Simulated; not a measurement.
Task: These are the eigenvalues of the occupied orbitals of an atom or ion with whole-number occupations (eV). Method: Dirac Kohn-Sham, BLYP, spin-unpolarised, spherical densities, finite nucleus; Fermi nuclear charge, rms radius of each element as measured or else 0.836 A^(1/3) + 0.57 fm; computed with a radial shooting solver on a logarithmic mesh with Libxc functionals.

| orbital | eigenvalue |
|---|---|
| 1s1/2 | -130060.2 |
| 2s1/2 | -26047.92 |
| 2p1/2 | -25246.48 |
| 2p3/2 | -20502.88 |
| 3s1/2 | -7882.002 |
| 3p1/2 | -7511.888 |
| 3p3/2 | -6397.870 |
| 3d3/2 | -5812.471 |
| 3d5/2 | -5591.420 |
| 4s1/2 | -3162.195 |
| 4p1/2 | -2992.260 |
| 4p3/2 | -2668.599 |
| 4d3/2 | -2400.064 |
| 4d5/2 | -2338.406 |
| 4f5/2 | -1997.269 |
| 4f7/2 | -1979.164 |

Which element is it, and in what charge state? The configuration may be excited. Open shells, if any, fill j = l - 1/2 first.

Result: Z = 96, curium, charge +42: Cm42+ in [Kr] 4d10 4f8. The list shows which subshells hold electrons but not how many an open one holds; the 1s level, -4779.6 hartree, gives Z - s = 97.8 by -(Z - s)^2/2, which with screening and relativity narrows Z to a few neighbours, and the depths of the outer levels then fix element, charge and occupations together.

Run time: the calculation behind this took 0.16 s of wall time on one thread (processor not recorded).
